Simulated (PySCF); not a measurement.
**Bk⁶²⁺: ionisation energy**

Bk⁶²⁺ [Ar] 3d10 4s2 4p5 [4p1/2^2 4p3/2^3, M_J = 3/2] → Bk⁶³⁺ [Ar] 3d10 4s2 4p4 [4p1/2^2 4p3/2^2, M_J = 2], as a difference of total energies. All numbers are calculated (PySCF 2.14, the two-component X2C-1e Hamiltonian, in an uncontracted even-tempered set (16 s from 11 bohr⁻², ratio 2.8; 14 p from 15 bohr⁻², ratio 2.8; 8 d from 26 bohr⁻², ratio 2.8; 4 f from 64 bohr⁻², ratio 3)). Correlated levels: [Ne] frozen; the 68 highest virtual spinors dropped. "Screened" scales the spin-orbit matrix elements by Boettger's factors to mimic the two-electron term; Breit and QED terms are absent.

```csv
method,ionisation energy (eV)
GHF (spin-free),4378.5
GMP2 (spin-free),4379.9
GHF (screened spin-orbit),4272.7
GMP2 (screened spin-orbit),4274.1
```

Breit and QED terms and the two-electron picture change are absent.

The spin-free rows relax to the high-spin LS determinant and lack the spin-orbit shift.

The labels give the starting determinants; with spin-orbit coupling the two ends relaxed to ⟨J²⟩ = 3.75, ⟨L²⟩ = 2.23, ⟨S²⟩ = 0.98 and ⟨J²⟩ = 6.00, ⟨L²⟩ = 3.49, ⟨S²⟩ = 1.56.

For comparison: 4281 ± 15 eV (theoretical estimate listed by NIST; NIST Atomic Spectra Database, ionization energies).
